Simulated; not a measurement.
Md2.5+, 98.5 electrons, occupied as [Xe] 4f14 5d10 5f(up 6.5, down 6.5) 6p6 6s(up 1, down 0.5) (fractional occupations, a model configuration).

Calculated with a radial shooting solver on a logarithmic mesh with Libxc functionals: scalar-relativistic Kohn-Sham, PBE, spin-polarised, spherical densities, finite nucleus; Fermi nuclear charge, rms radius 5.89 fm (estimated from 0.836 A^(1/3) + 0.57 fm).

Energy parts (hartree):
| part | energy |
|---|---|
| total | -35606.2215 |
| kinetic | 43746.8122 |
| electron-nucleus | -91795.9189 |
| Hartree | 13003.1824 |
| exchange-correlation | -560.2972 |

Orbitals (lengths in bohr, moments of r in powers of bohr):
orbital,occ.,eigenvalue (hartree),<r>,<1/r>
1s up,1,-5373.941,0.01181,146.7
1s down,1,-5373.939,0.01181,146.7
2s up,1,-1043.383,0.04950,34.66
2s down,1,-1043.382,0.04950,34.66
2p up,3,-834.9253,0.04751,27.27
2p down,3,-834.9243,0.04751,27.27
3s up,1,-271.5889,0.1281,12.64
3s down,1,-271.5879,0.1281,12.64
3p up,3,-214.9214,0.1346,10.60
3p down,3,-214.9205,0.1346,10.60
3d up,5,-172.6638,0.1231,9.713
3d down,5,-172.6629,0.1231,9.713
4s up,1,-73.32240,0.2748,5.542
4s down,1,-73.32091,0.2748,5.542
4p up,3,-54.88524,0.3003,4.740
4p down,3,-54.88357,0.3003,4.740
4d up,5,-38.78039,0.3102,4.273
4d down,5,-38.77854,0.3102,4.273
4f up,7,-22.59737,0.2995,3.933
4f down,7,-22.59559,0.2995,3.933
5s up,1,-17.49054,0.5562,2.571
5s down,1,-17.48779,0.5561,2.571
5p up,3,-11.56271,0.6322,2.176
5p down,3,-11.55967,0.6321,2.176
5d up,5,-6.02727,0.7296,1.828
5d down,5,-6.02210,0.7292,1.829
5f up,6.5,-1.01876,1.058,1.262
5f down,6.5,-1.00908,1.058,1.263
6s up,1,-3.09098,1.223,1.086
6s down,0.5,-3.07638,1.224,1.086
6p up,3,-1.72929,1.549,0.8324
6p down,3,-1.71794,1.553,0.8303

The highest occupied level is 5f down at -27.458 eV. Summed over all electrons, <r^2> = 49.67 bohr^2, which gives a Langevin (diamagnetic) susceptibility term of -39.3 x 10^-6 cm^3/mol. The spin density at the nucleus is 1875 e/bohr^3 (1s 5, 2s 2, 3s 1, 4s -0, 5s 2, 6s 1866). Spin moment in Bohr magnetons: 0.5. The electron density at the nucleus is 1.496e+07 e/bohr^3 (large components only). The density falls to 0.001 e/bohr^3 at r = 3.37 bohr.

The run behind this took 0.46 s (wall time) on one thread (processor not recorded).
